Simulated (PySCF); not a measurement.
S2Sn: a base run and its variants

Base input, run as `OMP_NUM_THREADS=1 python input.py` with PySCF 2.14:

```python
from pyscf import gto, scf

mol = gto.M(
    atom='Sn 0 0 0; S 0 0 2.1766; S 0 0 -2.1766',
    basis='x2c-svpall',
    charge=0,
    spin=0,
    symmetry=True,
    verbose=4,
)
mf = scf.RHF(mol)
mf = mf.sfx2c1e()
mf.kernel()
mf.analyze()
print('orbital energies (hartree):', mf.mo_energy[..., max(0, mol.nelec[1]-3):mol.nelec[0]+3].round(4))
```

Base result: E(SCF) = -6970.198400 Eh, 9 cycles, μ(SCF) = 0.00 D. 

Hardware: Arm Neoverse N1, 1 thread, shared host. Wall time 3.5 s, peak memory 0.16 GiB.

Each row names what differs from the base; energies in brackets are changes from the base.

```tsv
change	result	wall time (s)
spin (2S): 0 → 4; SCF type: RHF → UHF	not converged: SCF after 50 cycles	5.4
charge: 0 → -1; spin (2S): 0 → 1; SCF type: RHF → UHF [another spin of the ion may lie lower] [no diffuse functions for the anion]	E(SCF) = -6970.192831 Eh (+0.1515 eV), 12 cycles, ⟨S²⟩ = 0.777	3.7
geometry: coordinates × 1 → coordinates × 0.8	E(SCF) = -6969.823829 Eh (+10.1926 eV), 9 cycles, μ(SCF) = 0.00 D	3.5
level shift (hartree): none → 0.3	E(SCF) = -6970.198400 Eh (+0.0000 eV), 12 cycles, μ(SCF) = 0.00 D	3.4
spin (2S): 0 → 84 [unsound on purpose] [runs as restricted open-shell]	stops with AssertionError	1
density fitting: none → weigend [unsound on purpose] [this fitting set is unfit for the basis or for exact exchange; a fit set errs by some meV]	E(SCF) = -7138.996060 Eh, 8 cycles, μ(SCF) = 0.00 D	1.8
length unit: angstrom → bohr [unsound on purpose]	E(SCF) = -6964.088345 Eh, 8 cycles, μ(SCF) = 0.00 D	3.6
step after the SCF: analyze → tdhf; number of roots: default → 4	E(SCF) = -6970.198400 Eh (+0.0000 eV), 9 cycles, μ(SCF) = 0.00 D, first singlet excitations without spin–orbit coupling 4.46, 4.56, 4.56, 5.29 eV	11
cycle limit: 50 → 5	not converged: SCF after 5 cycles	3.2
```
